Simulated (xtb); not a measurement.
The xtb input:
```
$ xtb mol.xyz --gfn 1 --chrg -1 --uhf 1 --json

# file mol.xyz
14

Si     2.12583184    -0.97992047     0.95213831
Si     1.08981859     0.98375056     0.30426897
Si    -0.75044984     0.70364371    -1.09076116
Si    -2.44442748    -0.60418660    -0.21378814
H      3.28463556    -0.80359186     1.82955270
H      1.19310244    -1.85202856     1.67198931
H      2.60001803    -1.74488376    -0.20450490
H      2.07880162     1.89236712    -0.29930356
H      0.65736030     1.72312849     1.50366285
H     -0.28813097     0.11273720    -2.35935737
H     -1.29524875     2.00357968    -1.51659198
H     -2.96034576    -0.04672178     1.03956982
H     -3.60309509    -0.77983848    -1.09151795
H     -1.95792107    -1.95076868     0.10048935
```

Problem. Estimate the Mulliken charges (in e) in atom order that GFN1-xTB (xtb) returns for this input.

Solution. Si1 0.01, Si2 -0.13, Si3 -0.13, Si4 0.01, H5 -0.09, H6 -0.07, H7 -0.08, H8 -0.07, H9 -0.07, H10 -0.07, H11 -0.07, H12 -0.08, H13 -0.09, H14 -0.07. The odd electron is smeared over two levels 0.09 eV apart, with occupations of 0.85 and 0.15, and the charges reflect this mix.

Problem. What total energy does GFN1-xTB give?

Solution. -12.977006 Ha
